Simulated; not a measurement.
All-electron atom: P3+ in [Ne] 3s2. All-electron calculation, scalar-relativistic Kohn-Sham, LDA (Slater exchange, Perdew-Wang correlation), spin-unpolarised, spherical densities, finite nucleus; Fermi nuclear charge, rms radius 3.1889 fm. Program: a radial shooting solver on a logarithmic mesh with Libxc functionals.

Radial electron density D(r) = 4 pi r^2 rho(r):

r (bohr),D(r) (e/bohr)
0.01006,2.102
0.01134,2.568
0.01279,3.122
0.01454,3.822
0.01639,4.590
0.01848,5.475
0.021,6.549
0.02368,7.676
0.0267,8.906
0.03035,10.31
0.03421,11.67
0.03858,13.02
0.04384,14.38
0.04943,15.49
0.05574,16.36
0.06335,16.94
0.07142,17.07
0.08053,16.78
0.09153,16.02
0.1032,14.97
0.1164,13.73
0.1322,12.42
0.1491,11.43
0.1681,10.86
0.1895,10.86
0.2154,11.50
0.2429,12.58
0.2739,13.87
0.3113,15.12
0.3509,15.80
0.3957,15.76
0.4497,14.78
0.5071,13.05
0.5717,10.79
0.6498,8.164
0.7326,5.887
0.826,4.064
0.9388,2.757
1.059,2.090
1.193,1.800
1.356,1.680
1.529,1.566
1.724,1.361
1.96,1.045
2.21,0.7166
2.491,0.4278
2.809,0.2192
3.193,0.08920
3.6,0.03170
4.059,0.009175
4.613,0.001903
5.201,0.0003351

D(r) has 2 maxima, at r = 0.0697, 0.371 bohr, and minima at 0.179 bohr, inside which lie 2.19 electrons.

Time and hardware: the run behind this took 0.06 s of wall time on one thread (processor not recorded).
